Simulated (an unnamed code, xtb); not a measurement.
**Ranking isomers of CH2ClFSi+**

4 gas-phase structures of CH2ClFSi+, found in a search over its isomers (lower ones may exist). Each was relaxed with GFN2-xTB; where two conformers were screened, the lower at r2SCAN-D4/def2-SVP is listed:

A. a doublet given by its coordinates
B. the doublet with the links of `[CH2][Si+](F)Cl`
C. the doublet with the links of `F[CH][SiH+]Cl`
D. the doublet with the links of `F[SiH+][CH]Cl`

A (Å):

| atom | x (Å) | y (Å) | z (Å) |
| --- | --- | --- | --- |
| C | -0.6439 | 1.0000 | 0.0099 |
| Cl | 0.1812 | 0.4034 | -1.4165 |
| F | 1.7533 | -0.1306 | 1.1446 |
| Si | 0.4180 | 0.5623 | 1.6298 |
| H | -1.6272 | 0.5325 | 0.1088 |
| H | -0.7484 | 2.0878 | -0.0363 |

Close contacts (Å): C1–Cl2 1.75, C1–Si4 1.99, F3–Si4 1.58, C1–H5 1.09, C1–H6 1.09.

Question: Estimate their order in r2SCAN-D4/def2-SVP energy at these geometries, lowest first.

Answer: Calculated order at r2SCAN-D4/def2-SVP: B (0.0), D (133.7), A (134.3), C (173.7) kJ/mol. Less than 1 kcal/mol parts D and A, so the order within that pair means little.

Energies above the lowest of each column, in kJ/mol; the last columns are at B3LYP-D3(BJ)/def2-SVP geometries and were run for some of them only (a dash: not run or not comparable):

```
structure  GFN2-xTB  HF/STO-3G  r2SCAN-D4/def2-SVP  B3LYP-D3(BJ)/def2-SVP  CCSD(T)/def2-SVP + ΔMP2/def2-TZVPP
        B       0.0        0.0                 0.0                    0.0                                 0.0
        D      61.8      119.3               133.7                  127.2                               146.5
        A     105.9       48.0               134.3                  127.4                               156.2
        C     122.5       72.8               173.7                      –                                   –
```

Every level run on B puts it lowest or level with the lowest. Flexible structures stand in one conformer each, not always the lowest. A keeps a small imaginary mode. Frequencies (B3LYP-D3(BJ)/def2-SVP) were run for A, B, D alone. Open shells are spin-unrestricted. ΔMP2 is the change of the MP2 energy from the smaller to the larger basis.

Over these structures GFN2-xTB departs from r2SCAN-D4/def2-SVP by 23.7 kJ/mol on average once a common shift is removed. The r2SCAN-D4/def2-SVP energy: about 1.6 s on a shared host (unnamed code).

Hardware used for the timed run behind this: one thread of Intel Xeon 6975P-C (Granite Rapids). The machine was shared with other jobs. The unnamed code was a development build.
